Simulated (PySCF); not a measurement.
Compound: C6H8N (doublet state).
Z-matrix (Å and degrees, GFN2-xTB geometry), rows numbered from 1:
```
C 
C   1  1.3481
N   2  1.3440  1  120.46
C   3  1.3140  2  120.85  1  -176.65
C   4  1.3835  3  138.79  2     7.04
C   5  1.4918  4   93.45  3   178.38
C   4  1.5123  3  128.37  2  -175.62
H   1  1.0755  2  120.17  3     0.72
H   1  1.0749  2  121.59  3  -179.49
H   2  1.0938  1  119.68  3   179.36
H   5  1.0751  4  135.33  3     1.54
H   6  1.0911  5  115.07  4  -117.08
H   6  1.0912  5  114.91  4   116.11
H   7  1.0877  4  114.76  3    64.87
H   7  1.0875  4  114.55  3   -62.73
```

The hyperfine couplings belong to this conformer and change with its torsions.

As a line formula: `C=C/N=C1\[CH]CC1` [radical].

Computed, not measured: UKS B3LYP, pcH-1 on C H N, non-relativistic, mean-field spin-orbit, GIAO (PySCF). One conformer (not necessarily the lowest) at the GFN2-xTB geometry, without solvent, vibrations or thermal averaging. Couplings are sensitive to structure, and on GFN2-xTB geometries they can be far from those on DFT ones. Stability of the SCF solution: not tested. ⟨S²⟩ is 0.792 where a pure state has 0.75.

Q: The isotropic 13C couplings are +52.2, -42.0, -35.6, +32.8, -20.5, +5.5 MHz. Assign them to C1; C2; C4; C5; C6; C7.

A: 
```csv
site,a_iso (MHz),ρ(0) (bohr⁻³),position,distance from C5 (Å),spin population,largest |T| (MHz)
C1,+32.8,+0.0292,a main spin site,4.40,+0.43,63.6
C2,-35.6,-0.0317,1 bond from N3,3.06,-0.18,24.1
C4,-42.0,-0.0374,1 bond from N3,1.38,-0.20,27.6
C5,+52.2,+0.0464,largest spin population,0.00,+0.58,89.4
C6,-20.5,-0.0182,1 bond from C5,1.49,-0.05,1.8
C7,+5.5,+0.0049,2 bonds from C5,2.10,+0.02,1.3
```

ρ(0) is the spin density at the nucleus and T the dipolar tensor; entries for several nuclei are means. The Mulliken spin populations are largest on C5 (+0.58), C1 (+0.43), N3 (+0.42) and C4 (-0.20). Three atoms exceed +0.15. The positive populations add up to 1.50 and the negative ones to -0.50, together 2S = 1. The angles at C5 add up to 359.9°, so it is planar. Main spin sites, with 60 % or more of the largest population: C1, N3, C5; positions count bonds from the nearest.

β density exceeds α density at some nuclei, such as C4 (-0.0374), C2 (-0.0317) and C6 (-0.0182), spin density in bohr⁻³. In a single determinant that takes different orbitals for the two spins, that is spin polarisation.

Means are taken over nuclei equivalent by connectivity, which assumes that they swap fast.

The SMILES `C=C/N=C1\[CH]CC1` draws the unpaired electron on C5, whose computed spin population is only +0.58.

Timing: the PySCF run behind this (15 atoms in its input) needed 58 s of wall time on one thread of Arm Neoverse V1, with a peak memory of 1 GiB. The host was shared with other jobs.
